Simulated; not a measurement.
The numbers below are computed, except where a source is named.
Neutral dubnium, 105 electrons, occupied as [Rn] 5f14 6d3 7s2 (the NIST ground configuration).

Code: a radial shooting solver on a logarithmic mesh with Libxc functionals. Model: scalar-relativistic Kohn-Sham, r2SCAN, spin-unpolarised, spherical densities, finite nucleus; meta-GGA in the generalised Kohn-Sham scheme; Fermi nuclear charge, rms radius 5.96 fm (estimated from 0.836 A^(1/3) + 0.57 fm).

Energy parts (Ry):
total: -78906.2112
kinetic: 99323.5746
electron-nucleus: -205728.6441
Hartree: 28705.2668
exchange-correlation: -1206.4084

Orbitals (lengths in bohr, moments of r in powers of bohr; r(max) is where P^2 peaks; r(90%) holds 90 % of the orbital's charge):
orbital,occ.,eigenvalue (Ry),<r^2>,<r>,r(max),r(90%)
1s,2,-11891.73,0.0001756,0.01105,0.006211,0.0208
2s,2,-2350.022,0.002574,0.04633,0.03878,0.0730
2p,6,-1841.568,0.002515,0.04520,0.03475,0.0743
3s,2,-619.0195,0.01659,0.1202,0.1111,0.177
3p,6,-481.5308,0.01900,0.1278,0.1175,0.192
3d,10,-385.9697,0.01608,0.1173,0.09694,0.181
4s,2,-170.4357,0.07460,0.2571,0.2463,0.367
4p,6,-125.7042,0.09102,0.2832,0.2700,0.408
4d,10,-89.10733,0.09830,0.2925,0.2725,0.431
4f,14,-53.37733,0.09110,0.2806,0.2319,0.428
5s,2,-40.92541,0.2990,0.5173,0.4975,0.728
5p,6,-26.46327,0.3911,0.5904,0.5610,0.837
5d,10,-13.58289,0.5170,0.6751,0.6209,0.977
5f,14,-1.76664,0.9639,0.8978,0.7203,1.40
6s,2,-6.27869,1.387,1.114,1.025,1.58
6p,6,-2.79045,2.255,1.414,1.249,2.04
6d,3,-0.21171,7.878,2.541,1.818,4.10
7s,2,-0.48076,11.16,3.138,2.660,4.62
7p,0,-0.07210,31.03,5.123,3.941,7.96

The highest occupied level is 6d at -2.880 eV. The density falls to 0.001 e/bohr^3 at r = 4.91 bohr. The electron density at the nucleus is 2.136e+07 e/bohr^3 (large components only). Summed over all electrons, <r^2> = 87.15 bohr^2, which gives a Langevin (diamagnetic) susceptibility term of -69 x 10^-6 cm^3/mol. For comparison, the ionisation energy in NIST's Atomic Spectra Database is 6.8 eV (theoretical). In exact Kohn-Sham theory the highest level is minus the ionisation energy, but local and semilocal functionals leave it too shallow, through self-interaction and a potential that decays too fast; potentials with the right tail come closer.

Beside tabulated values, note that spin-unpolarised runs miss the spin-polarisation part of the exchange energy of open shells, and scalar-relativistic runs lack spin-orbit coupling.

Run time: the run behind this needed 0.19 s of wall time on one thread (processor not recorded).
